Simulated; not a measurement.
The nobelium ion No3.25+, configuration [Hg] 5f14 6p(up 2.5, down 2.25) (fractional occupations, a model configuration).

Method: scalar-relativistic Kohn-Sham, LDA (Slater exchange, Perdew-Wang correlation), spin-polarised, spherical densities, point nucleus; computed with a radial shooting solver on a logarithmic mesh with Libxc functionals.

Energy parts (hartree):
| part | energy |
|---|---|
| total | -36571.8666 |
| kinetic | 45502.1988 |
| electron-nucleus | -94811.9912 |
| Hartree | 13291.8211 |
| exchange-correlation | -553.8954 |

Orbitals (lengths in bohr, moments of r in powers of bohr; r(90%) holds 90 % of the orbital's charge):
1s up: occ. 1; eigenvalue (hartree) -5527.061; <r> 0.01158; r(90%) 0.0217; <r^2> 0.0001916
1s down: occ. 1; eigenvalue (hartree) -5527.060; <r> 0.01158; r(90%) 0.0217; <r^2> 0.0001916
2s up: occ. 1; eigenvalue (hartree) -1077.765; <r> 0.04859; r(90%) 0.0764; <r^2> 0.002826
2s down: occ. 1; eigenvalue (hartree) -1077.765; <r> 0.04859; r(90%) 0.0764; <r^2> 0.002826
2p up: occ. 3; eigenvalue (hartree) -855.5800; <r> 0.04693; r(90%) 0.0770; <r^2> 0.002708
2p down: occ. 3; eigenvalue (hartree) -855.5796; <r> 0.04693; r(90%) 0.0770; <r^2> 0.002708
3s up: occ. 1; eigenvalue (hartree) -281.4573; <r> 0.1259; r(90%) 0.185; <r^2> 0.01819
3s down: occ. 1; eigenvalue (hartree) -281.4571; <r> 0.1259; r(90%) 0.185; <r^2> 0.01819
3p up: occ. 3; eigenvalue (hartree) -221.2935; <r> 0.1329; r(90%) 0.199; <r^2> 0.02053
3p down: occ. 3; eigenvalue (hartree) -221.2932; <r> 0.1329; r(90%) 0.199; <r^2> 0.02053
3d up: occ. 5; eigenvalue (hartree) -177.8521; <r> 0.1216; r(90%) 0.188; <r^2> 0.01728
3d down: occ. 5; eigenvalue (hartree) -177.8518; <r> 0.1216; r(90%) 0.188; <r^2> 0.01728
4s up: occ. 1; eigenvalue (hartree) -76.56010; <r> 0.2699; r(90%) 0.386; <r^2> 0.08224
4s down: occ. 1; eigenvalue (hartree) -76.55969; <r> 0.2699; r(90%) 0.386; <r^2> 0.08224
4p up: occ. 3; eigenvalue (hartree) -57.03332; <r> 0.2962; r(90%) 0.427; <r^2> 0.09955
4p down: occ. 3; eigenvalue (hartree) -57.03288; <r> 0.2962; r(90%) 0.427; <r^2> 0.09955
4d up: occ. 5; eigenvalue (hartree) -40.48940; <r> 0.3058; r(90%) 0.451; <r^2> 0.1075
4d down: occ. 5; eigenvalue (hartree) -40.48894; <r> 0.3058; r(90%) 0.451; <r^2> 0.1075
4f up: occ. 7; eigenvalue (hartree) -23.95952; <r> 0.2946; r(90%) 0.451; <r^2> 0.1006
4f down: occ. 7; eigenvalue (hartree) -23.95909; <r> 0.2946; r(90%) 0.451; <r^2> 0.1006
5s up: occ. 1; eigenvalue (hartree) -18.62325; <r> 0.5443; r(90%) 0.767; <r^2> 0.3313
5s down: occ. 1; eigenvalue (hartree) -18.62246; <r> 0.5443; r(90%) 0.767; <r^2> 0.3313
5p up: occ. 3; eigenvalue (hartree) -12.31069; <r> 0.6212; r(90%) 0.882; <r^2> 0.4333
5p down: occ. 3; eigenvalue (hartree) -12.30987; <r> 0.6212; r(90%) 0.882; <r^2> 0.4333
5d up: occ. 5; eigenvalue (hartree) -6.58904; <r> 0.7164; r(90%) 1.04; <r^2> 0.5831
5d down: occ. 5; eigenvalue (hartree) -6.58779; <r> 0.7163; r(90%) 1.04; <r^2> 0.5829
6s up: occ. 1; eigenvalue (hartree) -3.56958; <r> 1.194; r(90%) 1.70; <r^2> 1.593
6s down: occ. 1; eigenvalue (hartree) -3.56441; <r> 1.194; r(90%) 1.70; <r^2> 1.593
6p up: occ. 2.5; eigenvalue (hartree) -2.11840; <r> 1.509; r(90%) 2.17; <r^2> 2.555
6p down: occ. 2.25; eigenvalue (hartree) -2.11239; <r> 1.509; r(90%) 2.17; <r^2> 2.556
5f up: occ. 7; eigenvalue (hartree) -1.41663; <r> 1.021; r(90%) 1.62; <r^2> 1.263
5f down: occ. 7; eigenvalue (hartree) -1.41342; <r> 1.020; r(90%) 1.62; <r^2> 1.261

The highest occupied level is 5f down at -38.461 eV. Spin moment in Bohr magnetons: 0.25. The density falls to 0.001 e/bohr^3 at r = 3.22 bohr.

Time and hardware: the calculation behind this took 0.49 s (wall time) on one thread (processor not recorded).
